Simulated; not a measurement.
## Energy profile

The step: AlHSF₂ ([F][Al]([F])[SH]) + CH₄ → CH₃AlF₂ ([CH3][Al]([F])[F]) + H₂S (still joined by a long Al–S bond); bonds formed: Al1–C6, S2–H5; bonds broken: H5–C6; bonds weakened to dative contacts: Al1–S2 (atoms numbered as in the saddle structure below).

Al1  (0.002, -0.888, -0.547)
S2  (2.117, 0.099, -0.250)
F3  (-0.532, -0.615, -2.084)
F4  (-0.020, -2.401, 0.100)
H5  (0.719, 0.493, 0.415)
C6  (-0.809, 0.474, 0.753)
H7  (1.882, 0.939, -1.273)
H8  (-1.773, -0.050, 0.630)
H9  (-0.602, 0.448, 1.824)
H10  (-0.985, 1.501, 0.432)
(Å)

Electronic energies by CCSD(T) at an estimated basis limit (MP2 extrapolated from triple and quadruple zeta, plus CCSD(T) − MP2 in triple zeta), on PBE0-D4/def2-TZVP structures; CH$_{5}$AlF$_{2}$S, singlet; no counterpoise correction. Basis: def2-TZVPP and def2-QZVPP; cores frozen in the correlated methods. Extrapolation: Hartree–Fock as exp(−7.88 √X), correlation as X^−2.97.

Give the profile in kcal/mol, counted from the separated reactants. (An estimate is asked for; the value comes from the calculation.)

By the calculation:
```json
{"point": "separated: AlHSF$_{2}$ (linked as [F][Al]([F])[SH]; Al1, S2, F3, F4, H7; singlet) + CH$_{4}$ (H5, C6, H8, H9, H10; singlet)", "kcal/mol": "0.00"}
{"point": "start structure", "kcal/mol": "-3.34"}
{"point": "saddle", "kcal/mol": "34.24"}
{"point": "end structure", "kcal/mol": "11.57"}
{"point": "separated: CH$_{3}$AlF$_{2}$ (linked as [CH3][Al]([F])[F]; Al1, F3, F4, C6, H8, H9, H10; singlet) + H$_{2}$S (S2, H5, H7; singlet)", "kcal/mol": "25.31"}
```

The T1 diagnostic stays at or below 0.013. The end structure is not quite a true minimum (one mode of 76i cm⁻¹).

For scale, one of the runs: CCSD(T)/def2-TZVPP, 247 basis functions, launched by `dft run in.yaml --threads 4 --pin off --events-out ev --progress --plain --max-ram 9574MiB`. Hardware: 4 CPU threads of an Arm Neoverse V1, shared host. Wall time 2.3 min; peak host memory 5 GiB.
